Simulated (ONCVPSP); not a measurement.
# Pseudopotential generation for Md: ONCV, PBE, fully relativistic.

```json
{"Element": "mendelevium", "Generator": "ONCVPSP 4.0.1", "Type": "optimised norm-conserving Vanderbilt (ONCV)", "Functional": "PBE", "Relativity": "fully relativistic", "Frozen core": "[Xe] 4f14 5d10", "Valence charge": "23", "Reference configuration": "5f13 6s2 6p6 7s2", "Partial waves": "6s+7s: rc 2.10 bohr, ncon 3, nbas 6, qcut 5.6 1/bohr, 2 projectors; 6p: rc 1.70 bohr, ncon 5, nbas 9, qcut 5.4 1/bohr, 2 projectors, debl 0.7 Ha; d scattering state at 0.07 Ha: rc 2.20 bohr, ncon 4, nbas 7, qcut 4.9 1/bohr, 1 projector; 5f: rc 1.05 bohr, ncon 4, nbas 7, qcut 10.2 1/bohr, 2 projectors, debl 4 Ha", "Local potential": "polynomial inside 0.80 bohr (lpopt 3, dvloc0 0 Ha)", "Core correction": "none"}
```

Open shells are filled in proportion to 2j + 1.

In the p channel the program set the typed energies aside and used -0.805, 0.250 Ha (j = l + 1/2; the other j can differ). In the d channel the program set the typed energies aside and used 0.050 Ha (j = l + 1/2; the other j can differ).

All-electron outer shells of the reference configuration (PBE, scalar-relativistic, ld1.x):

```tsv
shell	level (eV)	outermost node (bohr)	outermost maximum (bohr)
6s	-62.01	0.65	1.12
6p	-25.26	0.75	1.38
5f	-5.39	0.36	0.81
7s	-4.09	1.47	3.15
```

**Question.** Estimate the cutoffs (Ha) at which the residual kinetic energy of the hardest occupied pseudo-wave falls to 1 and 0.1 mHa per electron.

**Answer.** 174 Ha and 200 Ha.

**Question.** Does the potential have ghost states?

**Answer.** Ghosts flagged at negative energy: s at -380.3 eV, p3/2 at -199.6 eV, d5/2 at -101.7 eV, p1/2 at -87.1 eV, d3/2 at -85.5 eV; GHOST(+) flags only above 600 eV. A true bound ghost makes a file unfit for plane-wave use.

**Question.** Which valence shell sets the plane-wave cutoff?

**Answer.** 5f: 174 Ha for 1 mHa per electron, against 66 Ha for 6p.

**Question.** Tests: 5f13 6s2 6p6 7s1; 5f13 6s2 6p6 7s0; 5f12 6s2 6p6 7s0; 5f13 6s2 6p6 7s0 7p1. Which has the largest error in its energy relative to the reference configuration, and how large is it?

**Answer.** 5f12 6s2 6p6 7s0, with -25 meV (all-electron minus pseudo) on +47.23 eV.

Time and hardware: the ONCVPSP run behind this took 12 s on one thread (processor not recorded).
